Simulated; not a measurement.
Reactions of FGeH5OSSi (`F[SiH](S)[O][GeH3]`).

Isolated molecules relaxed with PBE0-D4/def2-TZVP; ΔE leaves out vibrations. CBS: MP2 limit from def2 TZ/QZ plus the TZ coupled-cluster correction, frozen cores. This one scheme is used for every species. No spin–orbit coupling; open shells (•) take unrestricted orbitals. For Ge outer-core shells are correlated without core-valence functions, which leaves a few kJ/mol of doubt a bond. Scalar relativity is left out up to krypton. Each species was taken in one conformer, which may not be the lowest.

(1) Order these by ΔE at CCSD(T)/CBS, lowest first. (An estimate is asked.)
A. `F[SiH](S)[O][GeH3]` + `C=CCN` → `C=CC[NH][GeH3]` + `O[SiH](F)S`
B. `F[SiH](S)[O][GeH3]` + HCl → `F[SiH](Cl)[O][GeH3]` + H₂S
C. `F[SiH](S)[O][GeH3]` → `O[SiH](F)S` + `[GeH2]`
D. `F[SiH](S)[O][GeH3]` + H–F → `F[SiH](F)S` + `[OH][GeH3]`
E. `F[SiH](S)[O][GeH3]` + H₂ → `S[SiH2][O][GeH3]` + H–F
F. `F[SiH](S)[O][GeH3]` → `[O][GeH3]`• + `F[SiH]S`•
G. `F[SiH](S)[O][GeH3]` + H₂S → `F[SiH](S)S` + `[OH][GeH3]`

Largest T1 diagnostic: 0.015, for `[O][GeH3]`•.

Answers

(1) B (-50.0 kJ/mol), D (-15.4 kJ/mol), A (+27.7 kJ/mol), G (+69.4 kJ/mol), E (+128.5 kJ/mol), C (+204.5 kJ/mol), F (+587.5 kJ/mol).

Wall times of runs on species here (2 to 14 atoms): PBE0-D4/def2-TZVP relaxation (16 runs), 0.15 to 85 s each; PBE0-D4/def2-TZVP vibrational analysis (16 runs), 0.15 s to 4.9 min each. They ran on 2 to 4 threads of various Arm Neoverse and Intel Xeon processors (where recorded). Some hosts were shared, and the program was a development build.
